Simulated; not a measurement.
Reaction (redistribution): `ClC[SiH2][SeH]` + `[CH3][InH][PH2]` → `P[SiH2][SeH]` + `[CH3][InH][CH2]Cl`

Computed with an electronic-structure code on PBE0-D4/def2-TZVP structures; ΔE is electronic, products minus reactants. CCSD(T)/CBS adds triple-zeta CCSD(T) − MP2 to the extrapolated MP2 energy (def2 sets, frozen cores). DFT in def2-TZVPP. def2 core potentials past Kr. For In, Se outer-core shells are correlated without core-valence functions, which leaves a few kJ/mol of doubt a bond. Scalar relativity is left out up to krypton. Each species was taken in one conformer, which may not be the lowest.

`ClC[SiH2][SeH]`:

```xyz
9

Cl   -1.875   -0.045    1.803
C    -0.240   -0.272    1.119
Si   -0.328    0.038   -0.733
Se    1.714   -0.263   -1.705
H     0.432    0.423    1.623
H     0.082   -1.289    1.344
H    -1.211   -0.971   -1.362
H    -0.832    1.411   -0.968
H     2.259    0.969   -1.120
```

`[CH3][InH][PH2]`:

Z-matrix (Å, degrees):
```
C
In 1 2.153
H 1 1.090 2 111.2
H 1 1.091 2 110.4 3 -121.7
H 1 1.093 2 109.1 3 119.8
P 2 2.500 1 119.4 3 -11.5
H 2 1.730 1 122.5 3 164.7
H 6 1.420 2 94.1 1 -137.8
H 6 1.421 2 94.0 1 -43.2
```

`P[SiH2][SeH]`:

```xyz
8

P     1.526   -0.159    1.201
Si   -0.548   -0.163    0.337
Se   -0.474    0.477   -1.852
H     2.081   -0.860    0.097
H     1.841    1.119    0.666
H    -1.390    0.770    1.129
H    -1.110   -1.532    0.465
H    -1.926    0.349   -2.043
```

`[CH3][InH][CH2]Cl`:

Z-matrix (Å, degrees):
```
C
In 1 2.147
H 1 1.091 2 109.2
H 1 1.092 2 109.7 3 -118.1
H 1 1.089 2 111.9 3 121.0
C 2 2.179 1 115.9 3 43.7
Cl 2 3.004 1 107.6 3 5.0
H 2 1.723 1 127.1 3 -130.0
H 6 1.088 2 117.0 1 28.0
H 6 1.087 2 117.3 1 162.1
```

**Question.** Is it downhill or uphill in electronic energy at CCSD(T)/CBS, and by how much? (Best estimate.)

**Answer.** The calculation gave: Uphill: ΔE = +11.7 kcal/mol.

**Question.** What do these levels give: PBE-D4, ωB97X-V, r2SCAN, MP2/def2-TZVPP, CCSD(T)/def2-TZVPP, MP2/CBS(def2)? (An estimate is asked.)

**Answer.** The calculation gave: PBE-D4 11.8, ωB97X-V 12.2, r2SCAN 12.4, MP2/def2-TZVPP 12.6, CCSD(T)/def2-TZVPP 12.3, MP2/CBS(def2) 12.0 kcal/mol.

Largest T1 diagnostic among the species: 0.013.

In def2-TZVPP, CCSD(T) changes the Hartree–Fock value by −2.4 kcal/mol (the triples alone add −0.4 kcal/mol) and MP2 changes it by −2.1 kcal/mol.

Wall-clock times of runs on species here (8 to 10 atoms): PBE-D4/def2-TZVPP single point (4 runs), 1.2 to 3.4 s each on 2 to 4 threads; PBE0-D4/def2-TZVPP single point (4 runs), 1.6 to 4.5 s each on 2 to 4 threads; wB97X-V/def2-TZVPP single point (4 runs), 3.6 to 12 s each on 2 to 4 threads; PBE0-D4/def2-TZVP relaxation (4 runs), 13 to 30 s each on 2 to 4 threads; CCSD(T)/def2-TZVPP single point (4 runs), 34 s to 2.3 min each on 2 to 4 threads; PBE0-D4/def2-TZVP vibrational analysis (2 runs), 1.9 to 2.6 min each on 2 threads. They ran on various Arm Neoverse and Intel Xeon processors. The hosts were shared, and the program was a development build.
